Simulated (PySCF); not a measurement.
Zero-point energy (kcal/mol) of eight compounds of closed-shell metals: PBE-D3(BJ) beside B3LYP-D3(BJ), computed with PySCF for isolated molecules in the bases named; differences from unrounded values. The eight are the first of their class met in an unordered collection, after screening for sound electronic states; none was chosen by its value. Each level has its own optimised geometry.

```json
[
 {"molecule": "Al2(mu-H)2(F)4 (Al2F4H2), SMILES [F][AlH][F].[AlH]([F])[F] (of the two monomers; the molecule is their bridged dimer), neutral, multiplicity 1", "basis": "def2-SVP", "B3LYP-D3(BJ)": "17.96"},
 {"molecule": "Ga(F)(OMe)(NH2) (CH5FGaNO), SMILES C[O][Ga]([NH2])[F]", "basis": "def2-SVP", "B3LYP-D3(BJ)": "42.81"},
 {"molecule": "Al(Me)2(OH)(OH2) (C₂H₉AlO₂), SMILES O.[CH3][Al]([CH3])[OH] (of its parts, which are bonded in the computed structure), neutral, multiplicity 1", "basis": "def2-SVP", "B3LYP-D3(BJ)": "68.77"},
 {"molecule": "Al(H)(Cl)(NMe2) (C2H7AlClN), SMILES C[N](C)[AlH][Cl]", "basis": "def2-SVP", "B3LYP-D3(BJ)": "56.88"},
 {"molecule": "Zn(Et)(NH2) (C₂H₇NZn), SMILES C[CH2][Zn][NH2]", "basis": "def2-SVP", "B3LYP-D3(BJ)": "55.34"},
 {"molecule": "Zn(F)(Et) (C2H5FZn), SMILES C[CH2][Zn][F]", "basis": "def2-SVP", "B3LYP-D3(BJ)": "41.58"},
 {"molecule": "Al(H)(OH)2(AsH3) (AlAsH6O2), SMILES [AsH3].[OH][AlH][OH] (of its parts, which are bonded in the computed structure), neutral, multiplicity 1", "basis": "def2-SVP", "B3LYP-D3(BJ)": "36.25"},
 {"molecule": "Ga(H)2(Me)(NH3) (CH8GaN), SMILES N.[CH3][GaH2] (of its parts, which are bonded in the computed structure), neutral, multiplicity 1", "basis": "def2-SVP", "B3LYP-D3(BJ)": "54.58"}
]
```

Q: Estimate the PBE-D3(BJ) values and say how PBE-D3(BJ) differs from B3LYP-D3(BJ) over the set. (The exact figures need the calculation; the answer reports its results.)

A: 
| molecule | PBE-D3(BJ) | difference |
|---|---|---|
| Al2(mu-H)2(F)4 (Al2F4H2), SMILES [F][AlH][F].[AlH]([F])[F] (of the two monomers; the molecule is their bridged dimer), neutral, multiplicity 1 | 17.31 | -0.65 |
| Ga(F)(OMe)(NH2) (CH5FGaNO), SMILES C[O][Ga]([NH2])[F] | 41.86 | -0.95 |
| Al(Me)2(OH)(OH2) (C₂H₉AlO₂), SMILES O.[CH3][Al]([CH3])[OH] (of its parts, which are bonded in the computed structure), neutral, multiplicity 1 | 67.14 | -1.63 |
| Al(H)(Cl)(NMe2) (C2H7AlClN), SMILES C[N](C)[AlH][Cl] | 55.30 | -1.58 |
| Zn(Et)(NH2) (C₂H₇NZn), SMILES C[CH2][Zn][NH2] | 54.13 | -1.20 |
| Zn(F)(Et) (C2H5FZn), SMILES C[CH2][Zn][F] | 40.62 | -0.96 |
| Al(H)(OH)2(AsH3) (AlAsH6O2), SMILES [AsH3].[OH][AlH][OH] (of its parts, which are bonded in the computed structure), neutral, multiplicity 1 | 35.34 | -0.92 |
| Ga(H)2(Me)(NH3) (CH8GaN), SMILES N.[CH3][GaH2] (of its parts, which are bonded in the computed structure), neutral, multiplicity 1 | 53.33 | -1.25 |
PBE-D3(BJ) lies below B3LYP-D3(BJ) in 8 and above it in 0 of the eight; the mean signed difference is -1.14 and the largest -1.63 kcal/mol.
